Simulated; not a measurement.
All-electron atom: Pm4+ in [Kr] 4d10 4f3 5s2 5p5 6p1 (not the ground configuration).

Calculated with a radial shooting solver on a logarithmic mesh with Libxc functionals: scalar-relativistic Kohn-Sham, BLYP, spin-polarised, spherical densities, finite nucleus; open shells are filled with parallel spins first (spin-orbit coupling, left out, can overturn this in heavy ions); Fermi nuclear charge, rms radius 4.962 fm.

Energy parts (eV):
total: -272560.95
kinetic: 290707.92
electron-nucleus: -659430.29
Hartree: 102348.38
exchange-correlation: -6186.95

Orbitals (lengths in bohr, moments of r in powers of bohr; r(90%) holds 90 % of the orbital's charge):
[
 {"orbital": "1s up", "occ.": "1", "eigenvalue (eV)": "-45081.65", "<r^4>": "1.417e-06", "<r>": "0.02318", "r(90%)": "0.0419"},
 {"orbital": "1s down", "occ.": "1", "eigenvalue (eV)": "-45081.55", "<r^4>": "1.417e-06", "<r>": "0.02318", "r(90%)": "0.0419"},
 {"orbital": "2s up", "occ.": "1", "eigenvalue (eV)": "-7379.739", "<r^4>": "0.0002296", "<r>": "0.09897", "r(90%)": "0.153"},
 {"orbital": "2s down", "occ.": "1", "eigenvalue (eV)": "-7379.669", "<r^4>": "0.0002296", "<r>": "0.09897", "r(90%)": "0.153"},
 {"orbital": "2p up", "occ.": "3", "eigenvalue (eV)": "-6597.368", "<r^4>": "0.0001696", "<r>": "0.08711", "r(90%)": "0.142"},
 {"orbital": "2p down", "occ.": "3", "eigenvalue (eV)": "-6597.271", "<r^4>": "0.0001696", "<r>": "0.08710", "r(90%)": "0.142"},
 {"orbital": "3s up", "occ.": "1", "eigenvalue (eV)": "-1657.465", "<r^4>": "0.009098", "<r>": "0.2606", "r(90%)": "0.382"},
 {"orbital": "3s down", "occ.": "1", "eigenvalue (eV)": "-1656.306", "<r^4>": "0.009080", "<r>": "0.2605", "r(90%)": "0.382"},
 {"orbital": "3p up", "occ.": "3", "eigenvalue (eV)": "-1411.786", "<r^4>": "0.009510", "<r>": "0.2589", "r(90%)": "0.388"},
 {"orbital": "3p down", "occ.": "3", "eigenvalue (eV)": "-1410.621", "<r^4>": "0.009487", "<r>": "0.2588", "r(90%)": "0.387"},
 {"orbital": "3d up", "occ.": "5", "eigenvalue (eV)": "-1074.590", "<r^4>": "0.007729", "<r>": "0.2364", "r(90%)": "0.369"},
 {"orbital": "3d down", "occ.": "5", "eigenvalue (eV)": "-1073.670", "<r^4>": "0.007701", "<r>": "0.2362", "r(90%)": "0.368"},
 {"orbital": "4s up", "occ.": "1", "eigenvalue (eV)": "-377.7882", "<r^4>": "0.2245", "<r>": "0.5906", "r(90%)": "0.848"},
 {"orbital": "4s down", "occ.": "1", "eigenvalue (eV)": "-374.8532", "<r^4>": "0.2245", "<r>": "0.5906", "r(90%)": "0.848"},
 {"orbital": "4p up", "occ.": "3", "eigenvalue (eV)": "-296.7518", "<r^4>": "0.2919", "<r>": "0.6242", "r(90%)": "0.907"},
 {"orbital": "4p down", "occ.": "3", "eigenvalue (eV)": "-293.8318", "<r^4>": "0.2919", "<r>": "0.6241", "r(90%)": "0.907"},
 {"orbital": "4d up", "occ.": "5", "eigenvalue (eV)": "-182.1419", "<r^4>": "0.4590", "<r>": "0.6793", "r(90%)": "1.02"},
 {"orbital": "4d down", "occ.": "5", "eigenvalue (eV)": "-179.2289", "<r^4>": "0.4597", "<r>": "0.6794", "r(90%)": "1.02"},
 {"orbital": "5s up", "occ.": "1", "eigenvalue (eV)": "-91.6392", "<r^4>": "5.936", "<r>": "1.350", "r(90%)": "1.92"},
 {"orbital": "5s down", "occ.": "1", "eigenvalue (eV)": "-89.2619", "<r^4>": "6.122", "<r>": "1.359", "r(90%)": "1.94"},
 {"orbital": "5p up", "occ.": "3", "eigenvalue (eV)": "-69.6808", "<r^4>": "9.746", "<r>": "1.518", "r(90%)": "2.18"},
 {"orbital": "5p down", "occ.": "2", "eigenvalue (eV)": "-67.6119", "<r^4>": "10.17", "<r>": "1.533", "r(90%)": "2.20"},
 {"orbital": "4f up", "occ.": "3", "eigenvalue (eV)": "-58.5375", "<r^4>": "1.790", "<r>": "0.8562", "r(90%)": "1.41"},
 {"orbital": "4f down", "occ.": "0", "eigenvalue (eV)": "-55.6736", "<r^4>": "1.894", "<r>": "0.8628", "r(90%)": "1.43"},
 {"orbital": "5d up", "occ.": "0", "eigenvalue (eV)": "-41.1718", "<r^4>": "28.43", "<r>": "1.952", "r(90%)": "2.86"},
 {"orbital": "5d down", "occ.": "0", "eigenvalue (eV)": "-39.7144", "<r^4>": "29.88", "<r>": "1.980", "r(90%)": "2.90"},
 {"orbital": "6s up", "occ.": "0", "eigenvalue (eV)": "-34.0709", "<r^4>": "116.3", "<r>": "2.885", "r(90%)": "4.03"},
 {"orbital": "6s down", "occ.": "0", "eigenvalue (eV)": "-33.0167", "<r^4>": "117.1", "<r>": "2.884", "r(90%)": "4.04"},
 {"orbital": "6p up", "occ.": "1", "eigenvalue (eV)": "-27.7940", "<r^4>": "192.7", "<r>": "3.270", "r(90%)": "4.57"},
 {"orbital": "5f up", "occ.": "0", "eigenvalue (eV)": "-19.4232", "<r^4>": "233.5", "<r>": "3.318", "r(90%)": "4.86"},
 {"orbital": "7p up", "occ.": "0", "eigenvalue (eV)": "-14.7499", "<r^4>": "1784", "<r>": "5.734", "r(90%)": "7.93"}
]

The highest occupied level is 6p up at -27.794 eV. The configuration is held as typed, so some empty levels lie below it. Spin moment in Bohr magnetons: 5. The electron density at the nucleus is 5.141e+05 e/bohr^3 (large components only). Summed over all electrons, <r^2> = 41.87 bohr^2, which gives a Langevin (diamagnetic) susceptibility term of -33.2 x 10^-6 cm^3/mol.

Time and hardware: the run behind this took 0.26 s (wall time) on one thread (processor not recorded).
